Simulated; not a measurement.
Reactions of CH6F2Si2, SMILES `C[SiH](F)[SiH2]F`.

Computed with an electronic-structure code on PBE0-D4/def2-TZVP structures; ΔE is electronic, products minus reactants. CCSD(T)/CBS is the MP2 limit (def2-TZVPP, def2-QZVPP) plus CCSD(T) − MP2 in def2-TZVPP, frozen cores. This one scheme is used for every species. Functionals use def2-TZVPP. One conformer a species, not always the lowest.

```
                                                                     reaction  PBE0-D4 (eV)  r2SCAN-D4 (eV)  CCSD(T)/CBS(def2) (eV)
              `C[SiH](F)[SiH2]F` + `[SiH3]S` → `C[SiH](F)[SiH2]S` + `F[SiH3]`         -0.10           -0.10                   -0.11
                            `C[SiH](F)[SiH2]F` + H₂ → `C[SiH](F)[SiH3]` + H–F          0.91            1.05                    0.99
            `C[SiH](F)[SiH2]F` + `FC[SiH3]` → `F[SiH2][SiH](F)F` + `CC[SiH3]`         -1.97           -2.02                   -2.11
                    `C[SiH](F)[SiH2]F` + SiH₄ → `C[SiH](F)[SiH3]` + `F[SiH3]`         -0.09           -0.09                   -0.10
           `C[SiH](F)[SiH2]F` + `CO[SiH2]N` → `CO[SiH2]N[SiH2]F` + `C[SiH2]F`         -0.86           -0.95                   -1.02
               `C[SiH](F)[SiH2]F` + `N[SiH3]` → `F[SiH2]N[SiH3]` + `C[SiH2]F`         -0.91           -0.99                   -1.07
           `C[SiH](F)[SiH2]F` + `B[SiH2]Cl` → `CB[SiH2]Cl` + `F[SiH2][SiH2]F`         -0.04           -0.03                   -0.01
              `C[SiH](F)[SiH2]F` + `CB(N)Cl` → `N[SiH](F)[SiH2]F` + `CB(C)Cl`          0.61            0.60                    0.58
                       `C[SiH](F)[SiH2]F` + `OCF` → `FCO[SiH2]F` + `C[SiH2]F`         -1.09           -1.23                   -1.29
`C[SiH](F)[SiH2]F` + `[CH3][AlH][OH]` → `[CH3][Al]([OH])[SiH2]F` + `C[SiH2]F`         -0.13           -0.12                   -0.14
```

Largest T1 diagnostic: 0.012, for `[CH3][Al]([OH])[SiH2]F`.

Wall times of runs on species here (2 to 14 atoms): PBE0-D4/def2-TZVPP single point (26 runs), 0.05 to 4.7 s each on 2 to 4 threads, plus one NVIDIA H100 GPU for one of the runs; PBE0-D4/def2-TZVP vibrational analysis (21 runs), 0.15 s to 3 min each on 2 to 4 threads, plus one NVIDIA H100 GPU for one of the runs. They ran on various AMD EPYC, Arm Neoverse and Intel Xeon processors (where recorded). Some hosts and some GPUs were shared, and the program was a development build.
